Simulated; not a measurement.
Relaxation of RbCl (multiplicity 1; pre-relaxed with r2SCANh/def2-TZVP with def2 ECPs). Method: frozen-core CCSD(T)/def2-TZVP with def2 ECPs, restricted as run.

Input:
```yaml
crystal:
  periodic: [false, false, false]
  atoms:
    - { symbol: Rb, position_ang: [-0.887759, -0.748806, -0.830661] }
    - { symbol: Cl, position_ang: [0.887759, 0.748806, 0.830661] }
basis:
  gaussian: { orbitals: def2-TZVP }
correlation:
  method: ccsd_t
scf:
  omitted_lower_state_checks: [cluster_reference, increment]
magnetization:
  spin_polarized: false
relax:
  f_tol: 0.004
  max_steps: 150
  escape_saddle: false
```

Output:

```
[...]
cycle   5  -7.73226638 eV  change    6.9e-4 eV  update   1.3e-3  0.11 s
cycle   6  -7.73225380 eV  change    1.3e-5 eV  update   5.1e-4  0.11 s
cycle   7  -7.73229771 eV  change   -4.4e-5 eV  update   1.5e-4  0.11 s
cycle   8  -7.73230169 eV  change   -4.0e-6 eV  update   6.1e-5  0.11 s
cycle   9  -7.73230103 eV  change    6.6e-7 eV  update   2.2e-5  0.10 s
cycle  10  -7.73230247 eV  change   -1.4e-6 eV  update   7.9e-6  0.11 s
perturbative tasks: 0 of 1200
perturbative tasks: 64 of 1200
perturbative tasks: 128 of 1200
perturbative tasks: 192 of 1200
perturbative tasks: 256 of 1200
perturbative tasks: 320 of 1200
perturbative tasks: 384 of 1200
perturbative tasks: 448 of 1200
perturbative tasks: 512 of 1200
perturbative tasks: 576 of 1200
perturbative tasks: 640 of 1200
perturbative tasks: 704 of 1200
perturbative tasks: 768 of 1200
perturbative tasks: 832 of 1200
perturbative tasks: 896 of 1200
perturbative tasks: 960 of 1200
perturbative tasks: 1024 of 1200
perturbative tasks: 1088 of 1200
perturbative tasks: 1152 of 1200
perturbative correction -0.24948158 eV, -0.0091682789 hartree
the calculation of the forces begins
relax step   1: F+E_penalty+E_count = -13161.82396410 eV  Δ(F+E_penalty+E_count) = +0.000e0 eV  max|allowed force component| = 2.897e-2 eV/Å  Δτ_max = 0.0000 Å  (35 SCF iters, accepted)
these checks for a lower state are left out or cut short: starts, cluster_reference, orbital_swaps, neighbouring_geometries, increment
integrals: 0.04 GiB planned
581 factors; integrals over basis functions are off by at most 5.8e-4 eV
mean field: 0.10 GiB planned
mean field evaluation 16: about -13153.8439 eV, gradient 4.9e-5 eV
mean field -13153.84385323 eV, -483.3948456107 hartree, gradient 1.9e-6 eV, S^2 0.000000; 0 other end points of the search recorded, 0 dependent functions left out
5 core orbitals not correlated
reference -13153.84385323 eV, -483.3948456107 hartree; 8, 8 occupied and 57, 57 virtual orbitals, 581 factors
densities: 0.20 GiB planned
second order -7.12007467 eV of doubles, -0.00000000 eV of singles
coupled cluster: 0.16 GiB planned
cycle   1  -7.57601051 eV  change   -4.6e-1 eV  update   4.7e-2  0.13 s
cycle   2  -7.71880741 eV  change   -1.4e-1 eV  update   1.2e-2  0.11 s
cycle   3  -7.73197897 eV  change   -1.3e-2 eV  update   6.1e-3  0.11 s
cycle   4  -7.73157000 eV  change    4.1e-4 eV  update   2.3e-3  0.11 s
cycle   5  -7.73087496 eV  change    7.0e-4 eV  update   1.3e-3  0.12 s
cycle   6  -7.73086211 eV  change    1.3e-5 eV  update   5.1e-4  0.11 s
cycle   7  -7.73090572 eV  change   -4.4e-5 eV  update   1.5e-4  0.11 s
cycle   8  -7.73090987 eV  change   -4.2e-6 eV  update   6.1e-5  0.10 s
cycle   9  -7.73090933 eV  change    5.4e-7 eV  update   2.2e-5  0.11 s
cycle  10  -7.73091074 eV  change   -1.4e-6 eV  update   8.0e-6  0.11 s
perturbative tasks: 0 of 1200
perturbative tasks: 64 of 1200
perturbative tasks: 128 of 1200
perturbative tasks: 192 of 1200
perturbative tasks: 256 of 1200
perturbative tasks: 320 of 1200
perturbative tasks: 384 of 1200
perturbative tasks: 448 of 1200
perturbative tasks: 512 of 1200
perturbative tasks: 576 of 1200
perturbative tasks: 640 of 1200
perturbative tasks: 704 of 1200
perturbative tasks: 768 of 1200
perturbative tasks: 832 of 1200
perturbative tasks: 896 of 1200
perturbative tasks: 960 of 1200
perturbative tasks: 1024 of 1200
perturbative tasks: 1088 of 1200
perturbative tasks: 1152 of 1200
perturbative correction -0.24940514 eV, -0.0091654697 hartree
the calculation of the forces begins
relax step   2: F+E_penalty+E_count = -13161.82416911 eV  Δ(F+E_penalty+E_count) = -2.050e-4 eV  max|allowed force component| = 8.470e-3 eV/Å  Δτ_max = 0.0034 Å  (28 SCF iters, accepted)
these checks for a lower state are left out or cut short: starts, cluster_reference, orbital_swaps, neighbouring_geometries, increment
integrals: 0.04 GiB planned
581 factors; integrals over basis functions are off by at most 5.8e-4 eV
mean field: 0.10 GiB planned
mean field -13153.84447442 eV, -483.3948684391 hartree, gradient 1.6e-6 eV, S^2 0.000000; 0 other end points of the search recorded, 0 dependent functions left out
5 core orbitals not correlated
reference -13153.84447442 eV, -483.3948684391 hartree; 8, 8 occupied and 57, 57 virtual orbitals, 581 factors
densities: 0.20 GiB planned
second order -7.11941149 eV of doubles, -0.00000000 eV of singles
coupled cluster: 0.16 GiB planned
cycle   1  -7.57544041 eV  change   -4.6e-1 eV  update   4.7e-2  0.13 s
cycle   2  -7.71822844 eV  change   -1.4e-1 eV  update   1.2e-2  0.12 s
cycle   3  -7.73140837 eV  change   -1.3e-2 eV  update   6.1e-3  0.12 s
cycle   4  -7.73100048 eV  change    4.1e-4 eV  update   2.3e-3  0.12 s
cycle   5  -7.73030504 eV  change    7.0e-4 eV  update   1.3e-3  0.12 s
cycle   6  -7.73029145 eV  change    1.4e-5 eV  update   5.1e-4  0.11 s
cycle   7  -7.73033525 eV  change   -4.4e-5 eV  update   1.5e-4  0.11 s
cycle   8  -7.73033934 eV  change   -4.1e-6 eV  update   6.1e-5  0.11 s
cycle   9  -7.73033895 eV  change    3.9e-7 eV  update   2.2e-5  0.11 s
cycle  10  -7.73034032 eV  change   -1.4e-6 eV  update   8.0e-6  0.10 s
perturbative tasks: 0 of 1200
perturbative tasks: 64 of 1200
perturbative tasks: 128 of 1200
perturbative tasks: 192 of 1200
perturbative tasks: 256 of 1200
perturbative tasks: 320 of 1200
perturbative tasks: 384 of 1200
perturbative tasks: 448 of 1200
perturbative tasks: 512 of 1200
perturbative tasks: 576 of 1200
perturbative tasks: 640 of 1200
perturbative tasks: 704 of 1200
perturbative tasks: 768 of 1200
perturbative tasks: 832 of 1200
perturbative tasks: 896 of 1200
perturbative tasks: 960 of 1200
perturbative tasks: 1024 of 1200
perturbative tasks: 1088 of 1200
perturbative tasks: 1152 of 1200
perturbative correction -0.24937386 eV, -0.0091643201 hartree
the calculation of the forces begins
relax step   3: F+E_penalty+E_count = -13161.82418860 eV  Δ(F+E_penalty+E_count) = -1.949e-5 eV  max|allowed force component| = 1.439e-4 eV/Å  Δτ_max = 0.0014 Å  (28 SCF iters, accepted)
these checks for a lower state are left out or cut short: cluster_reference, increment
integrals: 0.04 GiB planned
581 factors; integrals over basis functions are off by at most 5.8e-4 eV
mean field: 0.10 GiB planned
mean field evaluation 32: about -13153.8428 eV, gradient 2.5e-2 eV
mean field -13153.84447442 eV, -483.3948684391 hartree, gradient 1.6e-6 eV, S^2 0.000000; 1 other end points of the search recorded, 0 dependent functions left out
5 core orbitals not correlated
reference -13153.84447442 eV, -483.3948684391 hartree; 8, 8 occupied and 57, 57 virtual orbitals, 581 factors
densities: 0.20 GiB planned
second order -7.11941149 eV of doubles, -0.00000000 eV of singles
coupled cluster: 0.16 GiB planned
cycle   1  -7.57544041 eV  change   -4.6e-1 eV  update   4.7e-2  0.12 s
cycle   2  -7.71822844 eV  change   -1.4e-1 eV  update   1.2e-2  0.11 s
cycle   3  -7.73140837 eV  change   -1.3e-2 eV  update   6.1e-3  0.10 s
cycle   4  -7.73100048 eV  change    4.1e-4 eV  update   2.3e-3  0.11 s
cycle   5  -7.73030504 eV  change    7.0e-4 eV  update   1.3e-3  0.11 s
cycle   6  -7.73029145 eV  change    1.4e-5 eV  update   5.1e-4  0.11 s
cycle   7  -7.73033525 eV  change   -4.4e-5 eV  update   1.5e-4  0.11 s
cycle   8  -7.73033934 eV  change   -4.1e-6 eV  update   6.1e-5  0.11 s
cycle   9  -7.73033895 eV  change    3.9e-7 eV  update   2.2e-5  0.11 s
cycle  10  -7.73034032 eV  change   -1.4e-6 eV  update   8.0e-6  0.11 s
perturbative tasks: 0 of 1200
perturbative tasks: 64 of 1200
perturbative tasks: 128 of 1200
perturbative tasks: 192 of 1200
perturbative tasks: 256 of 1200
perturbative tasks: 320 of 1200
perturbative tasks: 384 of 1200
perturbative tasks: 448 of 1200
perturbative tasks: 512 of 1200
perturbative tasks: 576 of 1200
perturbative tasks: 640 of 1200
perturbative tasks: 704 of 1200
perturbative tasks: 768 of 1200
perturbative tasks: 832 of 1200
perturbative tasks: 896 of 1200
perturbative tasks: 960 of 1200
perturbative tasks: 1024 of 1200
perturbative tasks: 1088 of 1200
perturbative tasks: 1152 of 1200
perturbative correction -0.24937386 eV, -0.0091643201 hartree
the calculation of the forces begins
Total energy: -13161.82418860 eV, -483.6881175261 hartree
Atom 0 at    -0.890753    -0.751332    -0.833463 Å, force    -0.000144    -0.000121    -0.000135 eV/Å
Atom 1 at     0.890753     0.751332     0.833463 Å, force     0.000144     0.000121     0.000135 eV/Å
Dipole moment:    -1.449879    -1.222942    -1.356627 e Å
Checks for a lower state left out: cluster_reference, increment
```

Vibrations at the relaxed geometry, end of the output:

```
perturbative tasks: 0 of 1200
perturbative tasks: 64 of 1200
perturbative tasks: 128 of 1200
perturbative tasks: 192 of 1200
perturbative tasks: 256 of 1200
perturbative tasks: 320 of 1200
perturbative tasks: 384 of 1200
perturbative tasks: 448 of 1200
perturbative tasks: 512 of 1200
perturbative tasks: 576 of 1200
perturbative tasks: 640 of 1200
perturbative tasks: 704 of 1200
perturbative tasks: 768 of 1200
perturbative tasks: 832 of 1200
perturbative tasks: 896 of 1200
perturbative tasks: 960 of 1200
perturbative tasks: 1024 of 1200
perturbative tasks: 1088 of 1200
perturbative tasks: 1152 of 1200
perturbative correction -0.24940157 eV, -0.0091653388 hartree
the calculation of the forces begins
Total energy: -13161.82418797 eV, -483.6881175031 hartree
Atom 0 at    -0.890753    -0.751332    -0.833463 Å, force    -0.000145    -0.000122    -0.000135 eV/Å
Atom 1 at     0.890753     0.751332     0.833463 Å, force     0.000145     0.000122     0.000135 eV/Å
Dipole moment:    -1.449879    -1.222942    -1.356627 e Å
Vibrations: 226.59 cm⁻¹, zero-point energy 0.014046 eV
Checks for a lower state left out: cluster_reference, increment
```

Outcome: the intended bonds are there; minimum. Frozen orbitals beyond the core potentials: 5. Spin–orbit coupling is left out, which matters for heavy atoms. No other multiplicity that converged ends lower. Bonds are judged by distance (1.2 times the sum of covalent radii, 1.32 for bridging hydrogen, 1.5 where pieces are held stiffly; atoms across a flat four-ring of two O, N, S or halogen bridges, and doubly bridged s-block atoms, are not joined).
